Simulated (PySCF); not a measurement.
A side-by-side comparison of computed properties.

First species: C₈H₁₆.
Cartesian coordinates in Å at the PBE0-D3(BJ)/def2-SVP level; atoms count from 1:
```xyz
24
C8H16 angstrom
C     -2.4677   -1.1214   -0.3057
C     -1.1305   -0.5290    0.1141
C     -1.2036    0.9914    0.2585
C      0.1395    1.5986    0.6472
C      1.2334    1.1997   -0.3383
C      1.3505   -0.3200   -0.5055
C      1.9740   -0.9938    0.7140
C     -0.0181   -0.9102   -0.8649
H     -3.2636   -0.8679    0.4121
H     -2.7748   -0.7364   -1.2926
H     -2.4169   -2.2191   -0.3792
H     -0.8730   -0.9453    1.1061
H     -1.9790    1.2633    0.9944
H     -1.5320    1.4198   -0.7077
H      0.0612    2.6967    0.6997
H      0.4103    1.2659    1.6645
H      1.0018    1.6457   -1.3220
H      2.2044    1.6212   -0.0286
H      2.0258   -0.5098   -1.3582
H      2.9749   -0.5841    0.9221
H      1.3699   -0.8586    1.6242
H      2.0828   -2.0778    0.5525
H      0.0543   -2.0090   -0.9404
H     -0.3083   -0.5518   -1.8700
```

Second species: 4,4-dimethyl-1-hexene, C8H16.
SMILES with atom numbers: `[CH2:1]=[CH:2][CH2:3][C:4]([CH3:5])([CH3:6])[CH2:7][CH3:8]` (hydrogens: H9, H10 on C1; H11 on C2; H12, H13 on C3; H14, H15, H16 on C5; H17, H18, H19 on C6; H20, H21 on C7; H22, H23, H24 on C8)

Structure used (PBE0-D3(BJ)/def2-SVP), in Å, numbered top down from 1:
```
atom  x, y, z in Å
C1     2.8601   -1.0291    0.5797
C2     1.6983   -0.4318    0.8513
C3     0.9926    0.5358   -0.0440
C4    -0.3691    0.0542   -0.5990
C5    -0.1492   -1.1589   -1.5043
C6    -0.9738    1.1897   -1.4277
C7    -1.3322   -0.3575    0.5316
C8    -1.6328    0.6956    1.5875
H9     3.3885   -0.8399   -0.3606
H10    3.3276   -1.7235    1.2829
H11    1.2105   -0.6547    1.8085
H12    1.6436    0.7899   -0.8972
H13    0.8300    1.4779    0.5091
H14    0.2949   -1.9981   -0.9477
H15    0.5293   -0.9140   -2.3370
H16   -1.1026   -1.5017   -1.9366
H17   -1.1009    2.1082   -0.8345
H18   -1.9605    0.9048   -1.8265
H19   -0.3254    1.4371   -2.2829
H20   -2.2772   -0.6807    0.0613
H21   -0.9291   -1.2595    1.0226
H22   -0.7304    0.9973    2.1417
H23   -2.3515    0.3100    2.3263
H24   -2.0721    1.6058    1.1517
```

Levels: CAM-B3LYP/def2-SVPD for HOMO energy, LUMO energy, HOMO–LUMO gap and static isotropic polarisability; TDDFT CAM-B3LYP/def2-SVPD for lowest singlet excitation; TDA CAM-B3LYP/def2-SVPD for lowest triplet excitation (Tamm–Dancoff); ΔSCF CAM-B3LYP/def2-SVPD for vertical ionisation energy. Geometries: PBE0-D3(BJ)/def2-SVP. Each species is one conformer at its optimised geometry, gas phase, non-relativistic unless stated; the electronic structure was computed with PySCF and density fitting.

Dipoles, sizes and rotational constants follow the conformer. The torsions of the flexible species, by atom-mapped SMILES:
- `[CH2:1]=[CH:2][CH2:3][C:4]([CH3:5])([CH3:6])[CH2:7][CH3:8]`: C1–C2–C3–C4 115°, C2–C3–C4–C5 -64°, C3–C4–C7–C8 57°

The conformers of `C[C@@H]1CCC[C@@H](C)C1` aren't listed.

Question: Which of the two has the higher static isotropic polarisability, and by how much?

Answer: The second: 98.5 au against 93.3 au, a difference of 5.2 au.

Question: Which of the two has the higher vertical ionisation energy, and by how much?

Answer: The first: 10.22 eV against 9.43 eV, a difference of 0.79 eV.

Question: Which has the higher T1 energy?

Answer: The first: 7.97 eV against 4.34 eV, a difference of 3.63 eV.

Question: Which of the two has the higher HOMO energy, and by how much?

Answer: The second: -8.66 eV against -9.55 eV, a difference of 0.89 eV.

Question: Which of the two has the higher S1 energy, and by how much?

Answer: The first: 8.18 eV against 7.24 eV, a difference of 0.94 eV.

Question: Which has the higher HOMO–LUMO gap?

Answer: The first: 10.91 eV against 9.98 eV, a difference of 0.93 eV.

On the first: The vertical singlet–triplet gap S1 − T1 is 0.21 eV (TDDFT singlet less Tamm–Dancoff triplet; S1: HOMO→LUMO, weight 0.91; T1: HOMO→LUMO, weight 0.82). The principal polarisabilities are 84.6, 93.8 and 101.6 au; their mean is the isotropic value.

On the second: No computed singlet falls in the visible range (750 to 380 nm, 1.65 to 3.26 eV); S1 lies 3.98 eV above its blue end. The polarisability is 14.59 Å³ as a volume (1 au = 0.148185 Å³), or 1.54 au for each of the 64 electrons.

Timing: of two timed runs behind this (TDDFT CAM-B3LYP/def2-SVPD; inputs of 24 atoms), the shorter needed 2.8 min of wall time and the longer 11 min, on one thread (processor not recorded).
